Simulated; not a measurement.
The numbers below are computed, except where a source is named.
Species: the curium ion Cm38+. Configuration: [Kr] 4d10 4f12 (the NIST ground configuration).

Level of theory: scalar-relativistic Kohn-Sham, PBE, spin-polarised, spherical densities, finite nucleus; open shells are filled with parallel spins first (spin-orbit coupling, left out, can overturn this in heavy ions); Fermi nuclear charge, rms radius 5.8153 fm (a radial shooting solver on a logarithmic mesh with Libxc functionals).

Energy parts (Ry):
| part | energy |
|---|---|
| total | -60879.8828 |
| kinetic | 73100.4338 |
| electron-nucleus | -149507.9041 |
| Hartree | 16441.2720 |
| exchange-correlation | -913.6845 |

Orbitals (lengths in bohr, moments of r in powers of bohr; r(max) is where P^2 peaks):
| orbital | occ. | eigenvalue (Ry) | <r> | r(max) |
|---|---|---|---|---|
| 1s down | 1 | -9558.824 | 0.01280 | 0.007511 |
| 1s up | 1 | -9558.823 | 0.01280 | 0.007511 |
| 2s up | 1 | -1896.533 | 0.05369 | 0.04518 |
| 2s down | 1 | -1896.525 | 0.05369 | 0.04518 |
| 2p up | 3 | -1569.992 | 0.05062 | 0.03908 |
| 2p down | 3 | -1569.984 | 0.05062 | 0.03908 |
| 3s up | 1 | -556.3729 | 0.1384 | 0.1281 |
| 3s down | 1 | -556.1697 | 0.1384 | 0.1281 |
| 3p up | 3 | -466.4471 | 0.1434 | 0.1318 |
| 3p down | 3 | -466.2280 | 0.1434 | 0.1318 |
| 3d up | 5 | -393.6534 | 0.1307 | 0.1079 |
| 3d down | 5 | -393.4830 | 0.1306 | 0.1079 |
| 4s up | 1 | -211.6508 | 0.2938 | 0.2823 |
| 4s down | 1 | -211.3528 | 0.2939 | 0.2823 |
| 4p up | 3 | -181.5573 | 0.3157 | 0.3024 |
| 4p down | 3 | -181.2827 | 0.3158 | 0.3025 |
| 4d up | 5 | -153.4191 | 0.3223 | 0.3029 |
| 4d down | 5 | -153.1475 | 0.3225 | 0.3029 |
| 4f up | 7 | -125.0157 | 0.3063 | 0.2567 |
| 4f down | 5 | -124.7008 | 0.3066 | 0.2569 |

The highest occupied level is 4f down at -1696.6 eV. The electron density at the nucleus is 9.63e+06 e/bohr^3 (large components only). Spin moment in Bohr magnetons: 2. The spin density at the nucleus is -47.94 e/bohr^3 (1s 0.11, 2s -10.22, 3s -93.53, 4s 55.69). The density falls to 0.001 e/bohr^3 at r = 1.00 bohr. For comparison, the ionisation energy in NIST's Atomic Spectra Database is 1650 eV (theoretical). In exact Kohn-Sham theory the highest level is minus the ionisation energy, but local and semilocal functionals leave it too shallow, through self-interaction and a potential that decays too fast; potentials with the right tail come closer. Summed over all electrons, <r^2> = 3.768 bohr^2, which gives a Langevin (diamagnetic) susceptibility term of -2.98 x 10^-6 cm^3/mol.

The run behind this took 0.2 s of wall time on one thread (processor not recorded).
